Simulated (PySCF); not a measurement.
How methods differ on the ionisation energy of Np⁸²⁺

Np⁸²⁺ [Ne] 3s1 [3s1/2^1, M_J = 1/2] → Np⁸³⁺ [Ne], as a difference of total energies. All numbers are calculated (PySCF 2.14, the two-component X2C-1e Hamiltonian, in an even-tempered Gaussian basis (17 s from 35 bohr⁻², ratio 2.4; 15 p from 45 bohr⁻², ratio 2.4; 4 d from 140 bohr⁻², ratio 2.6; 4 f from 210 bohr⁻², ratio 2.6)). Correlated levels: 1s2 frozen; the 50 highest virtual spinors dropped. "Screened" scales the spin-orbit matrix elements by Boettger's factors to mimic the two-electron term; Breit and QED terms are absent.

| method | ionisation energy (eV) |
| --- | --- |
| GHF (spin-free) | 12518.4 |
| GMP2 (spin-free) | 12519.4 |
| GHF (screened spin-orbit) | 12515.6 |
| GMP2 (screened spin-orbit) | 12516.5 |

Breit and QED terms and the two-electron picture change are absent.

For comparison: 12500 ± 170 eV (theoretical estimate listed by NIST; NIST Atomic Spectra Database, ionization energies).
